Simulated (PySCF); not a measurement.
PySCF input (HF/def2-TZVPD):

```python
from pyscf import gto, scf, dft

mol = gto.M(
    atom='''
    Ga   -0.00000000   -0.00000000   -1.80751925
    O     0.00000000    0.00000000    0.00000000
    Ga    0.00000000    0.00000000    1.80751925
    ''',
    basis='def2-tzvpd',
    charge=1,
    spin=1,
    symmetry='D2h',
    verbose=4,
)

mf = scf.UHF(mol).density_fit(auxbasis='def2-universal-jkfit')
mf.conv_tol = 1e-9
mf.max_cycle = 100
mf.max_memory = 1500
mf.kernel()
if not mf.converged:
    mf = mf.newton()
    mf.kernel(mf.make_rdm1())
mf.analyze()
```

Output:

```
PySCF version 2.14.0

[INPUT] verbose = 4
[INPUT] num. atoms = 3
[INPUT] num. electrons = 69
[INPUT] charge = 1
[INPUT] spin (= nelec alpha-beta = 2S) = 1
[INPUT] symmetry D2h subgroup None
[INPUT] Mole.unit = angstrom
[INPUT] Symbol           X                Y                Z      unit          X                Y                Z       unit  Magmom
[INPUT]  1 Ga     0.000000000000   0.000000000000  -1.807519250000 AA    0.000000000000   0.000000000000  -3.415716347379 Bohr   0.0
[INPUT]  2 O      0.000000000000   0.000000000000   0.000000000000 AA    0.000000000000   0.000000000000   0.000000000000 Bohr   0.0
[INPUT]  3 Ga     0.000000000000   0.000000000000   1.807519250000 AA    0.000000000000   0.000000000000   3.415716347379 Bohr   0.0

nuclear repulsion = 285.884394571942
point group symmetry = Dooh, use subgroup D2h
symmetry origin: [0. 0. 0.]
symmetry axis x: [1. 0. 0.]
symmetry axis y: [0. 1. 0.]
symmetry axis z: [0. 0. 1.]
num. orbitals of irrep Ag = 36
num. orbitals of irrep B1g = 9
num. orbitals of irrep B2g = 15
num. orbitals of irrep B3g = 15
num. orbitals of irrep Au = 7
num. orbitals of irrep B1u = 30
num. orbitals of irrep B2u = 18
num. orbitals of irrep B3u = 18
number of shells = 50
number of NR pGTOs = 267
number of NR cGTOs = 148
basis = def2-tzvpd
ecp = {}

******** <class 'pyscf.df.df_jk.DFSymAdaptedUHF'> ********
method = DFSymAdaptedUHF
initial guess = minao
damping factor = 0
level_shift factor = 0
DIIS = <class 'pyscf.scf.diis.CDIIS'>
diis_start_cycle = 1
diis_space = 8
diis_damp = 0
SCF conv_tol = 1e-09
SCF conv_tol_grad = None
SCF max_cycles = 100
direct_scf = False
number electrons alpha = 35  beta = 34
Freeze 0 electrons in irreps []
    69 free electrons in irreps Ag B1g B2g B3g Au B1u B2u B3u
Set gradient conv threshold to 3.16228e-05
******** <class 'pyscf.df.df.DF'> ********
auxbasis = def2-universal-jkfit
init E= -3920.27570946868
alpha HOMO (B1u) = -0.241043342736622  LUMO (B2u) = 0.0243471460275622
beta  HOMO (Ag) = -0.345265985712217  LUMO (B1u) = -0.241043342736622

WARN: HOMO -0.241043342736622 >= LUMO -0.241043342736622

WARN: alpha-B1u HOMO -0.241043342736622 > system LUMO -0.241043342736622
[...]
beta  HOMO (Ag) = -0.493060523452229  LUMO (B1u) = -0.250319568533486
  HOMO = -0.493060523452  LUMO = -0.250319568533  gap/eV = 6.60532
Extra cycle  E= -3921.19949613222  delta_E= -2.64e-11  |g|= 3.97e-06  |ddm|= 8.82e-06
converged SCF energy = -3921.19949613222  <S^2> = 0.81833882  2S+1 = 2.0672095
**** SCF Summaries ****
Total Energy =                       -3921.199496132218883
Nuclear Repulsion Energy =             285.884394571941641
One-electron Energy =                -6030.779619527243995
Two-electron Energy =                 1823.695728823083300
Two-electron Coulomb Energy =         1978.906881125941027
DFT Exchange-Correlation Energy =     -155.211152302857727
HOMO-LUMO gap [eV] =                     6.605317827157325
Wave-function symmetry = B1u
alpha occupancy for each irrep:     Ag  B1g  B2g  B3g   Au  B1u  B2u  B3u
                                    10    1    3    3    1    9    4    4
beta  occupancy for each irrep:     Ag  B1g  B2g  B3g   Au  B1u  B2u  B3u
                                    10    1    3    3    1    8    4    4
**** MO energy ****
alpha MO #1 (Ag #1), energy= -379.02977950537 occ= 1
alpha MO #2 (B1u #1), energy= -379.029777057559 occ= 1
alpha MO #3 (Ag #2), energy= -48.378788628613 occ= 1
alpha MO #4 (B1u #2), energy= -48.3787861907944 occ= 1
alpha MO #5 (B2g #1), energy= -42.7053443377902 occ= 1
alpha MO #6 (B3g #1), energy= -42.7053443377901 occ= 1
alpha MO #7 (B2u #1), energy= -42.7053374376916 occ= 1
alpha MO #8 (B3u #1), energy= -42.7053374376916 occ= 1
alpha MO #9 (B1u #3), energy= -42.704136734575 occ= 1
alpha MO #10 (Ag #3), energy= -42.7041326621115 occ= 1
alpha MO #11 (Ag #4), energy= -20.7560009030443 occ= 1
alpha MO #12 (B1u #4), energy= -6.60752227431524 occ= 1
alpha MO #13 (Ag #5), energy= -6.60751716936301 occ= 1
alpha MO #14 (B2g #2), energy= -4.69690404716443 occ= 1
alpha MO #15 (B3g #2), energy= -4.6969040471644 occ= 1
alpha MO #16 (B2u #2), energy= -4.69689130530819 occ= 1
alpha MO #17 (B3u #2), energy= -4.6968913053082 occ= 1
alpha MO #18 (B1u #5), energy= -4.69476356487805 occ= 1
alpha MO #19 (Ag #6), energy= -4.69475784063991 occ= 1
alpha MO #20 (Ag #7), energy= -1.51348000279997 occ= 1
alpha MO #21 (B1u #6), energy= -1.41359866728529 occ= 1
alpha MO #22 (Ag #8), energy= -1.40895742895222 occ= 1
alpha MO #23 (B1g #1), energy= -1.40895742895217 occ= 1
alpha MO #24 (Au #1), energy= -1.40892273825392 occ= 1
alpha MO #25 (B1u #7), energy= -1.4089227382539 occ= 1
alpha MO #26 (B2u #3), energy= -1.40577994300111 occ= 1
alpha MO #27 (B3u #3), energy= -1.40577994300111 occ= 1
alpha MO #28 (B2g #3), energy= -1.40485345152437 occ= 1
alpha MO #29 (B3g #3), energy= -1.40485345152439 occ= 1
alpha MO #30 (Ag #9), energy= -1.3706878558588 occ= 1
alpha MO #31 (B1u #8), energy= -0.861719024503235 occ= 1
alpha MO #32 (B2u #4), energy= -0.700983043441558 occ= 1
alpha MO #33 (B3u #4), energy= -0.70098304344156 occ= 1
alpha MO #34 (Ag #10), energy= -0.595726686238955 occ= 1
alpha MO #35 (B1u #9), energy= -0.55500017435549 occ= 1
alpha MO #36 (B2g #4), energy= -0.125123104073818 occ= 0
alpha MO #37 (B3g #4), energy= -0.125123104073813 occ= 0
alpha MO #38 (B2u #5), energy= -0.115213191457697 occ= 0
alpha MO #39 (B3u #5), energy= -0.1152131914577 occ= 0
alpha MO #40 (Ag #11), energy= -0.0789537566953956 occ= 0
alpha MO #41 (B1u #10), energy= -0.0493226791279593 occ= 0
alpha MO #42 (Ag #12), energy= -0.0490442884772313 occ= 0
alpha MO #43 (Ag #13), energy= -0.0166959066377216 occ= 0
alpha MO #44 (B1g #2), energy= -0.0166959066376997 occ= 0
alpha MO #45 (B1u #11), energy= -0.00934351983186588 occ= 0
alpha MO #46 (B2u #6), energy= 0.0163367378648447 occ= 0
alpha MO #47 (B3u #6), energy= 0.01633673786485 occ= 0
alpha MO #48 (Au #2), energy= 0.0215280577227919 occ= 0
alpha MO #49 (B1u #12), energy= 0.0215280577228016 occ= 0
alpha MO #50 (B2g #5), energy= 0.025350045664446 occ= 0
alpha MO #51 (B3g #5), energy= 0.0253500456644451 occ= 0
alpha MO #52 (Ag #14), energy= 0.0435402007988017 occ= 0
alpha MO #53 (B2u #7), energy= 0.0532743346886893 occ= 0
alpha MO #54 (B3u #7), energy= 0.0532743346888047 occ= 0
alpha MO #55 (B1u #13), energy= 0.102430986882998 occ= 0
alpha MO #56 (B1u #14), energy= 0.122721849441375 occ= 0
alpha MO #57 (Ag #15), energy= 0.158608130493697 occ= 0
alpha MO #58 (Ag #16), energy= 0.187185679186401 occ= 0
alpha MO #59 (B2g #6), energy= 0.20052211792046 occ= 0
alpha MO #60 (B3g #6), energy= 0.200522117920475 occ= 0
alpha MO #61 (Ag #17), energy= 0.212193359250815 occ= 0
alpha MO #62 (B1g #3), energy= 0.212193359250833 occ= 0
alpha MO #63 (Au #3), energy= 0.242118393221401 occ= 0
alpha MO #64 (B1u #15), energy= 0.242118393221394 occ= 0
alpha MO #65 (B2g #7), energy= 0.278480938639918 occ= 0
alpha MO #66 (B3g #7), energy= 0.278480938639921 occ= 0
alpha MO #67 (B2u #8), energy= 0.28522121662336 occ= 0
alpha MO #68 (B3u #8), energy= 0.285221216623365 occ= 0
alpha MO #69 (Ag #18), energy= 0.321365749779446 occ= 0
alpha MO #70 (B1u #16), energy= 0.326124817954492 occ= 0
alpha MO #71 (B2u #9), energy= 0.371092311774818 occ= 0
alpha MO #72 (B3u #9), energy= 0.371092311774944 occ= 0
alpha MO #73 (Ag #19), energy= 0.389219915586928 occ= 0
alpha MO #74 (B1g #4), energy= 0.389219915586908 occ= 0
alpha MO #75 (B1u #17), energy= 0.470570595955555 occ= 0
alpha MO #76 (B1u #18), energy= 0.542840967481126 occ= 0
alpha MO #77 (Ag #20), energy= 0.572868464732231 occ= 0
alpha MO #78 (B2g #8), energy= 0.667755174877576 occ= 0
alpha MO #79 (B3g #8), energy= 0.667755174877614 occ= 0
alpha MO #80 (Ag #21), energy= 0.684047822670038 occ= 0
alpha MO #81 (B2u #10), energy= 0.704601865725256 occ= 0
alpha MO #82 (B3u #10), energy= 0.704601865725275 occ= 0
alpha MO #83 (Ag #22), energy= 0.877397685626455 occ= 0
alpha MO #84 (B1g #5), energy= 0.877397685626446 occ= 0
alpha MO #85 (Au #4), energy= 0.897637015993923 occ= 0
alpha MO #86 (B1u #19), energy= 0.897637015993927 occ= 0
alpha MO #87 (B2u #11), energy= 0.914805392738159 occ= 0
alpha MO #88 (B3u #11), energy= 0.914805392738155 occ= 0
alpha MO #89 (B2g #9), energy= 0.918005330086775 occ= 0
alpha MO #90 (B3g #9), energy= 0.91800533008678 occ= 0
alpha MO #91 (B2u #12), energy= 0.919405331733262 occ= 0
alpha MO #92 (B3u #12), energy= 0.919405331733243 occ= 0
alpha MO #93 (Au #5), energy= 0.941234114995292 occ= 0
alpha MO #94 (B1u #20), energy= 0.941234114995308 occ= 0
alpha MO #95 (Ag #23), energy= 0.970794975402185 occ= 0
alpha MO #96 (B1u #21), energy= 0.972718566380903 occ= 0
alpha MO #97 (B2g #10), energy= 1.01682891890148 occ= 0
alpha MO #98 (B3g #10), energy= 1.01682891890151 occ= 0
alpha MO #99 (Ag #24), energy= 1.07429753901177 occ= 0
alpha MO #100 (B2g #11), energy= 1.07871076430008 occ= 0
alpha MO #101 (B3g #11), energy= 1.0787107643001 occ= 0
alpha MO #102 (Ag #25), energy= 1.13467349608065 occ= 0
[...]
```
